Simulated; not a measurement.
Species: Th71+. Configuration: [Ar] 3d1.

Method: Dirac Kohn-Sham, PBE, spin-unpolarised, spherical densities, finite nucleus; open shells fill j = l - 1/2 first; Fermi nuclear charge, rms radius 5.7848 fm; computed with a radial shooting solver on a logarithmic mesh with Libxc functionals.

Energy parts (hartree):
part                       energy
total                 -20620.2855
kinetic                25966.3286
electron-nucleus      -48422.0192
Hartree                 2077.2919
exchange-correlation    -241.8868

Orbitals (lengths in bohr, moments of r in powers of bohr; r(max) is where P^2 peaks):
orbital,occ.,eigenvalue (hartree),<r^2>,r(max)
1s1/2,2,-4247.492,0.0002786,0.008452
2s1/2,2,-958.1220,0.004057,0.05004
2p1/2,2,-933.5992,0.002802,0.03589
2p3/2,4,-805.6468,0.003925,0.04446
3s1/2,2,-373.4453,0.02382,0.1368
3p1/2,2,-363.9012,0.02113,0.1262
3p3/2,4,-330.3353,0.02589,0.1416
3d3/2,1,-317.5338,0.01880,0.1075
3d5/2,0,-310.1993,0.02003,0.1116

The highest occupied level is 3d3/2 at -8640.5 eV. The density falls to 0.001 e/bohr^3 at r = 0.48 bohr. Summed over all electrons, <r^2> = 0.2422 bohr^2, which gives a Langevin (diamagnetic) susceptibility term of -0.192 x 10^-6 cm^3/mol. For comparison, the ionisation energy in NIST's Atomic Spectra Database is 8720 eV (theoretical). In exact Kohn-Sham theory the highest level is minus the ionisation energy, but local and semilocal functionals leave it too shallow, through self-interaction and a potential that decays too fast; potentials with the right tail come closer.

Beside tabulated values, note that spin-unpolarised runs miss the spin-polarisation part of the exchange energy of open shells.

The run behind this took 0.09 s on one thread (processor not recorded).
